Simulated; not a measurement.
Basis sets compared for the cluster Al5O9H3. Charge 0, multiplicity 1. Geometry r2SCAN-D4/def2-SVP. The program on 4 threads of Arm Neoverse V1 on a shared host; times are rough, and most runs start from earlier orbitals.

```xyz
17

Al    2.755   -0.429    0.907
Al   -1.690   -0.887   -1.610
Al   -2.579    1.528    0.220
Al    0.863   -1.095   -1.333
Al   -0.231    0.026    1.275
O     4.325   -0.359    1.497
O    -2.349    0.673   -1.217
O     1.377   -0.025    1.824
O     2.377   -0.108   -0.907
O    -3.742    2.742    0.429
O    -0.407   -1.053   -0.085
O    -0.206   -1.017   -2.629
O    -1.499    1.112    1.516
O     2.425   -1.651   -0.515
H    -3.866    3.232    1.245
H     5.146   -0.583    1.054
H    -2.698   -2.105   -1.673
```

The restricted singlet is unstable towards broken spin symmetry in Hartree–Fock (as tested in another run); at PBE-D4/def2-SVP, PBE-D4/def2-TZVP, PBE0-D4/def2-SVP, PBE0-D4/def2-TZVP this wasn't settled. Another isomer (singlet) lies 4.35 eV lower at PBE0-D4/def2-TZVP; other spin states weren't run for this one.

Binding counts from free atoms (Al doublet, O triplet, H doublet) in the same basis, without a counterpoise term.

| level | functions | energy (Eh) | HOMO (eV) | LUMO (eV) | binding per atom (eV) | wall time |
| --- | --- | --- | --- | --- | --- | --- |
| PBE-D4/def2-SVP | 231 | -1889.4220 | -6.51 | -4.61 | 4.78 | 6 s |
| PBE0-D4/def2-SVP | 231 | -1889.5168 | -7.90 | -3.25 | 4.59 | 9 s |

Estimate the rows for PBE-D4/def2-TZVP (with forces), PBE0-D4/def2-TZVP.


| level | functions | energy (Eh) | HOMO (eV) | LUMO (eV) | binding per atom (eV) | wall time |
| --- | --- | --- | --- | --- | --- | --- |
| PBE-D4/def2-TZVP (with forces) | 482 | -1890.7062 | -6.65 | -4.64 | 4.77 | 20 s |
| PBE0-D4/def2-TZVP | 482 | -1890.7929 | -7.99 | -3.20 | 4.61 | 54 s |
